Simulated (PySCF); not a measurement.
Run record: geometry optimisation, [InMe4]- (`[CH3][In-]([CH3])([CH3])[CH3]`).

Computed with PBE0-D3(BJ)/def2-SVP geometry optimisation, gas phase, def2 core potentials past Kr (PySCF 2.14.0). Start geometry: GFN2-xTB. The command runs a driver script over a list of jobs; the input below is this job's line of settings and its coordinates in Å.

Command:
```bash
OMP_NUM_THREADS=1 python probes_run.py task.json out
```

Input:
```
{"job": {"xc": "PBE0", "basis": "def2-SVP", "d3": "d3bj", "grid": 1, "maxiter": 40, "shake": 0.03, "kind": "geom"}, "charge": -1, "multiplicity": 1}
In     0.067700    -0.069600     0.009150
C     -0.025600    -0.023370     2.233930
H     -1.086270     0.058060     2.610470
H      0.658910     0.831740     2.650700
H      0.416560    -0.947750     2.616130
C      2.110360     0.009790    -0.761370
H      2.197400    -0.126630    -1.840420
H      2.747270    -0.809750    -0.337020
H      2.645800     0.937170    -0.451840
C     -1.069670     1.836120    -0.698880
H     -1.003350     1.964300    -1.785350
H     -0.648780     2.756080    -0.247770
H     -2.214690     1.838320    -0.524950
C     -1.096960    -1.817140    -0.739150
H     -2.052920    -1.970170    -0.313840
H     -0.492760    -2.697280    -0.508670
H     -1.181530    -1.770490    -1.850880
```

**Question.** Give the output.

**Answer.** 
```
step   0  E = -349.45589351  max force = 0.032916
step   1  E = -349.46664016  max force = 0.008458
step   2  E = -349.46756838  max force = 0.003967
step   3  E = -349.46781991  max force = 0.000533
step   4  E = -349.46783526  max force = 0.000412
step   5  E = -349.46784794  max force = 0.000318
optimisation converged
```

Energies in Eh; «max force» is the largest Cartesian gradient component in Eh/bohr.

**Question.** Give the first gradient maximum in eV/Å.

**Answer.** With 1 Eh/bohr = 51.422 eV/Å, 1.693 eV/Å.

**Question.** How much energy does the optimisation release, in kJ/mol?

**Answer.** E(step 0) − E(last step) = 0.011954 Eh, which is 31.4 kJ/mol.

Main results: final energy -349.46785 Eh after 5 steps.

**Question.** Where do the atoms end?

**Answer.** 0.054 Å rms from the input after alignment:
```
atom  x, y, z in Å
In1    0.0000   -0.0044    0.0032
C2    -0.0004   -0.0241    2.2450
H3    -1.0256    0.0686    2.6465
H4     0.5906    0.8129    2.6578
H5     0.4270   -0.9593    2.6482
C6     2.1122    0.0111   -0.7466
H7     2.1508   -0.0854   -1.8462
H8     2.7046   -0.8196   -0.3230
H9     2.6277    0.9510   -0.4794
C10   -1.0576    1.8357   -0.7208
H11   -0.9671    1.9537   -1.8153
H12   -0.6444    2.7475   -0.2544
H13   -2.1358    1.8028   -0.4829
C14   -1.0576   -1.8262   -0.7641
H15   -2.0633   -1.9242   -0.3188
H16   -0.5028   -2.7516   -0.5283
H17   -1.1867   -1.7890   -1.8607
```

The run took 3.5 min wall, 2.6 min CPU on one thread of an Intel Xeon at 2.50 GHz, no GPU, shared host with 64 logical CPUs at a one-minute load of 58, and the process peaked at 0.56 GiB of memory.
Labels such as C1 count atoms from 1, the log's own numbers from 0.
